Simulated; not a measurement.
A set of 12 reactions (hydrogenolysis), with CCSD(T)/CBS values in kJ/mol:

```tsv
reaction	ΔE
`C[O][AlH][SiH2]S` + H₂ → `C[O][AlH2]` + `[SiH3]S`	-9.2
`BC(O)(F)Cl` + H₂ → `BC(F)Cl` + H₂O	-96.5
`OBN[SiH2]O` + H₂ → `BN[SiH2]O` + H₂O	89.9
`NC([SiH3])[SeH]` + H₂ → `NC[SeH]` + SiH₄	-31.6
`N=CC[SiH3]` + H₂ → `C[SiH3]` + `C=N`	-42.2
`[OH][Sn]([F])([Cl])[Br]` + H₂ → `[OH][SnH]([Cl])[Br]` + H–F	22.5
`N[SiH2]CBS` + H₂ → `[SiH3]CBS` + NH₃	33.2
`O[SiH2][CH2][GaH2]` + H₂ → `[SiH3][CH2][GaH2]` + H₂O	96.0
`N[SiH2]CBS` + H₂ → `BS` + `C[SiH2]N`	3.8
`FC1=CS[SiH2]1` + H₂ → `C1=CS[SiH2]1` + H–F	-119.0
`C/C(F)=C/CF` + H₂ → `C/C=C/CF` + H–F	-84.8
`O/C(F)=N/[SiH3]` + H₂ → `O/C=N/[SiH3]` + H–F	-67.9
```

Gas-phase electronic energies from the program, PBE0-D4/def2-TZVP geometries. CCSD(T)/CBS is the MP2 limit (def2-TZVPP, def2-QZVPP) plus CCSD(T) − MP2 in def2-TZVPP, frozen cores. This one scheme is used for every species. Double bonds are as drawn, so ΔE can hold a change between cis and trans. Functionals use def2-TZVPP. B3LYP here is the variant with VWN-RPA as its local correlation; programs differ in this. def2 core potentials past Kr. For Br, Ga, Se, Sn outer-core shells are correlated without core-valence functions, which leaves a few kJ/mol of doubt a bond. Scalar relativity is left out up to krypton. One conformer a species, not always the lowest. Close contacts that the SMILES don't draw, and that count in the energies: O···B 1.81 Å in `BC(O)(F)Cl`; Cl···B 2.15 Å in `BC(F)Cl`; Ga···O 2.24 Å in `O[SiH2][CH2][GaH2]`.

**Question.** Give the mean, mean absolute and largest difference (level minus CCSD(T)/CBS, kJ/mol) for: r2SCAN-D4, B3LYP-D4, ωB97X-V, ωB97M-V, B2PLYP, r2SCAN, PBE0, B3LYP, HF/def2-TZVPP, MP2/def2-TZVPP, CCSD(T)/def2-TZVPP, HF/CBS(def2), MP2/CBS(def2), CCSD/CBS(def2). (Estimate.)

**Answer.** The program gave:
```json
{"level": "r2SCAN-D4", "mean": "10.2", "mean absolute": "10.2", "largest": "24.6"}
{"level": "B3LYP-D4", "mean": "4.6", "mean absolute": "5.5", "largest": "16.6"}
{"level": "ωB97X-V", "mean": "4.7", "mean absolute": "7.4", "largest": "19.0"}
{"level": "ωB97M-V", "mean": "4.4", "mean absolute": "6.3", "largest": "16.3"}
{"level": "B2PLYP", "mean": "-0.6", "mean absolute": "6.1", "largest": "-10.3"}
{"level": "r2SCAN", "mean": "8.9", "mean absolute": "9.2", "largest": "24.2"}
{"level": "PBE0", "mean": "-0.9", "mean absolute": "6.9", "largest": "13.0"}
{"level": "B3LYP", "mean": "-3.0", "mean absolute": "10.0", "largest": "-18.4"}
{"level": "HF/def2-TZVPP", "mean": "-15.0", "mean absolute": "16.7", "largest": "-37.1"}
{"level": "MP2/def2-TZVPP", "mean": "2.4", "mean absolute": "4.2", "largest": "9.0"}
{"level": "CCSD(T)/def2-TZVPP", "mean": "0.1", "mean absolute": "3.3", "largest": "5.5"}
{"level": "HF/CBS(def2)", "mean": "-15.0", "mean absolute": "16.6", "largest": "-38.2"}
{"level": "MP2/CBS(def2)", "mean": "2.3", "mean absolute": "4.7", "largest": "7.8"}
{"level": "CCSD/CBS(def2)", "mean": "-4.3", "mean absolute": "4.3", "largest": "-6.5"}
```

The largest T1 diagnostic in the set is 0.015, for `BS` (customary mark 0.02).

CCSD(T)/CBS is a level of theory with its own doubt, and the functionals carry their triple-zeta basis error, so these figures describe this set and don't rank the functionals.

Wall-clock times of runs on species here (2 to 13 atoms): PBE0-D4/def2-TZVPP single point (31 runs), 0.05 to 5.5 s each on 2 to 4 threads; r2SCAN-D4/def2-TZVPP single point (31 runs), 0.2 to 8.5 s each on 2 to 4 threads; B97M-V/def2-TZVPP single point (29 runs), 0.15 to 16 s each on 2 to 4 threads; wB97M-V/def2-TZVPP single point (31 runs), 0.15 to 24 s each on 2 to 4 threads; PBE0-D4/def2-TZVP relaxation (31 runs), 0.15 s to 3.7 min each on 2 to 4 threads, plus one NVIDIA H100 GPU for one of the runs; PBE0-D4/def2-TZVP vibrational analysis (29 runs), 0.15 s to 3.9 min each on 2 to 4 threads, plus one NVIDIA H100 GPU for one of the runs. They ran on various AMD EPYC and Arm Neoverse processors (where recorded). Some hosts and some GPUs were shared, and the program was a development build.
